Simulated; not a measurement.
Stepwise reaction of `[CH3][Ge]([CH3])([OH])[F]` with hydrogen fluoride, as a gas-phase model of exchange steps in deposition or etching. ΔE in kJ/mol; ΔG adds harmonic PBE0-D4 terms to CCSD(T)/CBS, at 1 bar.

Computed with an electronic-structure code on PBE0-D4/def2-TZVP structures; ΔE is electronic, products minus reactants. CCSD(T)/CBS adds triple-zeta CCSD(T) − MP2 to the extrapolated MP2 energy (def2 sets, frozen cores). This one scheme is used for every species. DFT in def2-TZVPP. B3LYP here is the variant with VWN-RPA as its local correlation; programs differ in this. For Ge outer-core shells are correlated without core-valence functions, which leaves a few kJ/mol of doubt a bond. Scalar relativity is left out up to krypton. Each species was taken in one conformer, which may not be the lowest.

```
step                                                             reaction  PBE-D4  B3LYP-D4  ωB97M-V  CCSD(T)/CBS  ΔG(500 K)
   1  `[CH3][Ge]([CH3])([OH])[F]` + H–F → `[CH3][Ge]([OH])([F])[F]` + CH₄   -85.7     -93.7    -91.1        -81.9      -76.0
   2      `[CH3][Ge]([OH])([F])[F]` + H–F → `[OH][Ge]([F])([F])[F]` + CH₄   -42.4     -49.0    -48.0        -39.1      -35.5
```

Task: By hand: ΔE of the 2 steps together at CCSD(T)/CBS.

Result: (-81.9) + (-39.1) = -121.0 kJ/mol, or -60.5 kJ/mol a step.

In ΔE each step is higher than the one before. All are downhill at CCSD(T)/CBS. ΔG lies between -76.0 and -35.5 kJ/mol a step. PBE-D4 differs from CCSD(T)/CBS by -3.8 to -3.3 kJ/mol a step. Isolated molecules leave out the surface, adducts and barriers. Largest T1 diagnostic: 0.012.

Wall times of runs on species here (2 to 12 atoms): PBE-D4/def2-TZVPP single point (5 runs), 0.2 to 3.7 s each on 2 to 4 threads; PBE0-D4/def2-TZVP vibrational analysis (5 runs), 1.2 s to 2.1 min each on 2 to 4 threads, plus one NVIDIA H100 GPU for one of the runs. They ran on AMD EPYC 7R13 or Arm Neoverse V1 (where recorded). Some hosts and some GPUs were shared, and the program was a development build.
